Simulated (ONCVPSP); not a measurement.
## americium (Am): what ONCVPSP 4.0.1 does with a changed input

Command:

```bash
oncvpsp.x < Am.dat > Am.out
```

Input:

```
# ATOM AND REFERENCE CONFIGURATION
# atsym  z   nc   nv     iexc    psfile
  Am 95.00   13    4        4      upf
#
#   n    l    f
    1    0    2.00
    2    0    2.00
    2    1    6.00
    3    0    2.00
    3    1    6.00
    3    2   10.00
    4    0    2.00
    4    1    6.00
    4    2   10.00
    4    3   14.00
    5    0    2.00
    5    1    6.00
    5    2   10.00
    5    3    7.00
    6    0    2.00
    6    1    6.00
    7    0    1.50
#
# PSEUDOPOTENTIAL AND OPTIMIZATION
# lmax
    3
#
#   l,   rc,      ep,       ncon, nbas, qcut
    0    2.65    0.00    4    8    3.50
    1    1.75    0.00    5    8    4.30
    2    2.05    0.07    2    8    4.70
    3    1.50    0.00    5   10   12.80
#
# LOCAL POTENTIAL
# lloc, lpopt,  rc(5),   dvloc0
    4    5    1.50   -1.00
#
# VANDERBILT-KLEINMAN-BYLANDER PROJECTORs
# l, nproj, debl
    0    2    3.60
    1    2    3.00
    2    2    1.40
    3    2    2.80
#
# MODEL CORE CHARGE
# icmod, fcfact, rcfact
    3    4.25    1.60
#
# LOG DERIVATIVE ANALYSIS
# epsh1, epsh2, depsh
   -3.00    5.00    0.02
#
# OUTPUT GRID
# rlmax, drl
    6.00    0.01
#
# TEST CONFIGURATIONS
# ncnf
    4
# nvcnf
#   n    l    f
    4
    5    3    7.00
    6    0    2.00
    6    1    6.00
    7    0    2.00
#
    4
    5    3    7.00
    6    0    2.00
    6    1    6.00
    7    0    1.00
#
    4
    5    3    7.00
    6    0    2.00
    6    1    6.00
    7    0    0.00
#
    5
    5    3    6.00
    6    0    2.00
    6    1    6.00
    7    0    2.00
    6    2    1.00
#
```

This is an input that runs to its end, with one change: ncon of l = 2 set to 2. The unchanged file is no sound one. Note: ghosts flagged at negative energy: s at -18.1 eV; GHOST(+) flagged for p at 147.5 eV. A true bound ghost makes a file unfit for plane-wave use.

How does the run end?

The program refuses the input: "test_data: must have 3 <= ncon <= 5, l= 2".

```
ONCVPSP  (Optimized Norm-Conservinng Vanderbilt PSeudopotential)
scalar-relativistic version 4.0.1

test_data: must have 3 <= ncon <= 5, l=   2
test_data: must have ncon+3 <= nbas <= ncon+5, l=   2
 for nproj=2
ERROR: test_data found   2 ERROR; stopping
```
